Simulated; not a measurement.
Input and output for the cluster C₂₃⁺ (the lowest doublet isomer of a short search).

```yaml
crystal:
  periodic: [false, false, false]
  atoms:
    - {symbol: C, position_ang: [3.218908, 1.229516, -0.101827]}
    - {symbol: C, position_ang: [-0.979830, 1.172578, 0.018078]}
    - {symbol: C, position_ang: [-3.445884, 0.033333, 0.100219]}
    - {symbol: C, position_ang: [-2.150149, 2.077069, 0.032792]}
    - {symbol: C, position_ang: [1.173610, 0.124954, -0.022346]}
    - {symbol: C, position_ang: [1.257679, 2.653788, -0.071164]}
    - {symbol: C, position_ang: [0.529237, 3.863730, -0.074035]}
    - {symbol: C, position_ang: [-2.371374, -2.348387, 0.092670]}
    - {symbol: C, position_ang: [-1.603051, -3.353796, 0.080100]}
    - {symbol: C, position_ang: [1.974011, -3.666986, -0.017086]}
    - {symbol: C, position_ang: [0.753056, -4.140615, 0.020599]}
    - {symbol: C, position_ang: [2.642836, 2.344630, -0.105700]}
    - {symbol: C, position_ang: [-3.324843, 1.283172, 0.078010]}
    - {symbol: C, position_ang: [-2.422078, -0.944749, 0.084615]}
    - {symbol: C, position_ang: [0.486966, 1.425882, -0.026284]}
    - {symbol: C, position_ang: [2.653568, -0.065658, -0.063654]}
    - {symbol: C, position_ang: [-0.530767, -4.141180, 0.054807]}
    - {symbol: C, position_ang: [2.698329, -2.584209, -0.039710]}
    - {symbol: C, position_ang: [-1.933439, 3.455834, 0.000010]}
    - {symbol: C, position_ang: [3.109745, -1.362991, -0.063494]}
    - {symbol: C, position_ang: [0.167642, -0.816431, 0.020598]}
    - {symbol: C, position_ang: [-0.748549, 4.005146, -0.042518]}
    - {symbol: C, position_ang: [-1.155632, -0.244607, 0.045319]}
basis:
  gaussian: {orbitals: ANO-RCC-VTZP, fitting: {mean_field: def2-universal-jkfit}, point_charges: [{charge: 0.50, position_ang: [5.877, -0.332, -0.335]}]}
total_charge: 1
magnetization: {spin_polarized: true, initial_magnetization: 1}
hamiltonian: {xc: {name: PBE0}}
scf: {omitted_lower_state_checks: [starts]}
output: {forces: true}
```

```sh
$ dft run in.yaml --threads 2 --pin off --events-out ev --progress --plain --max-ram 32768MiB --backend cuda --devices 0, --max-vram 18GiB
```

It prints (some lines left out):

```
Functional definition: PBE0
1725 factors; integrals over basis functions are off by at most 2.4e-1 eV
mean field evaluation 1: about -23778.1666 eV, gradient 7.1e1 eV
mean field evaluation 2: about -23256.9405 eV, gradient 2.7e2 eV
mean field evaluation 4: about -23665.0273 eV, gradient 1.3e2 eV
mean field evaluation 8: about -23807.0530 eV, gradient 6.6e0 eV
mean field evaluation 16: about -23807.8079 eV, gradient 2.7e-1 eV
mean field evaluation 32: about -23807.8680 eV, gradient 2.5e-5 eV
mean field -23807.86799493 eV, -874.9230112612 hartree, gradient 8.4e-6 eV, S^2 2.845451; 0 other end points of the search recorded, 0 dependent functions left out
reference -23807.86805708 eV, -874.9230135452 hartree; 69, 68 occupied and 621, 622 virtual orbitals, 1725 factors
Total energy: -23807.86805708 eV, -874.9230135452 hartree
Relativity: scalar
Atom 0 at     3.218908     1.229516    -0.101827 Å, force    -0.939968     1.242296    -0.000650 eV/Å
Atom 1 at    -0.979830     1.172578     0.018078 Å, force     0.056493     0.088135    -0.005068 eV/Å
Atom 2 at    -3.445884     0.033333     0.100219 Å, force     0.830072     1.437268    -0.050201 eV/Å
Atom 3 at    -2.150149     2.077069     0.032792 Å, force    -0.030854    -0.411657     0.008743 eV/Å
Atom 4 at     1.173610     0.124954    -0.022346 Å, force    -0.002328     0.103144    -0.006968 eV/Å
Atom 5 at     1.257679     2.653788    -0.071164 Å, force    -0.219522    -0.064626     0.003102 eV/Å
Atom 6 at     0.529237     3.863730    -0.074035 Å, force    -0.901953    -0.423413     0.030149 eV/Å
Atom 7 at    -2.371374    -2.348387     0.092670 Å, force     1.234193    -1.056763    -0.018926 eV/Å
Atom 8 at    -1.603051    -3.353796     0.080100 Å, force    -0.389053     1.037615     0.002267 eV/Å
Atom 9 at     1.974011    -3.666986    -0.017086 Å, force    -0.598533     0.388399     0.022146 eV/Å
Atom 10 at     0.753056    -4.140615     0.020599 Å, force    -0.302189     0.591318     0.007965 eV/Å
Atom 11 at     2.642836     2.344630    -0.105700 Å, force     0.077726    -1.700651     0.038947 eV/Å
Atom 12 at    -3.324843     1.283172     0.078010 Å, force     0.500159    -1.474584     0.006244 eV/Å
Atom 13 at    -2.422078    -0.944749     0.084615 Å, force     0.126024     0.484200    -0.009471 eV/Å
Atom 14 at     0.486966     1.425882    -0.026284 Å, force     0.090704     0.063278    -0.004855 eV/Å
Atom 15 at     2.653568    -0.065658    -0.063654 Å, force    -0.771319     0.095300     0.024890 eV/Å
Atom 16 at    -0.530767    -4.141180     0.054807 Å, force     0.844544     0.587396    -0.029803 eV/Å
Atom 17 at     2.698329    -2.584209    -0.039710 Å, force    -0.414590     0.633229    -0.004535 eV/Å
Atom 18 at    -1.933439     3.455834     0.000010 Å, force     1.006214    -0.065496    -0.023599 eV/Å
Atom 19 at     3.109745    -1.362991    -0.063494 Å, force    -0.391395    -1.020139     0.013005 eV/Å
Atom 20 at     0.167642    -0.816431     0.020598 Å, force    -0.111897     0.337831    -0.008138 eV/Å
Atom 21 at    -0.748549     4.005146    -0.042518 Å, force     0.238887    -0.747449     0.010734 eV/Å
Atom 22 at    -1.155632    -0.244607     0.045319 Å, force    -0.017354    -0.097141    -0.001241 eV/Å
Dipole moment:    -0.864212     0.152744     0.032022 e Å
Checks for a lower state left out: starts
```

It took 64 s on 2 threads of AMD EPYC 7R13 on a shared host and a share (18 GiB) of an NVIDIA H100 80GB HBM3, peak host memory 3.1 GiB.

DK, ANO-RCC and x2c sets are all-electron and run with scalar relativity unless a key says otherwise. The charge 1 doublet is spin-contaminated (final ⟨S²⟩ up to 2.85, 0.75 for a pure state).

The dipole of an ion depends on the origin.
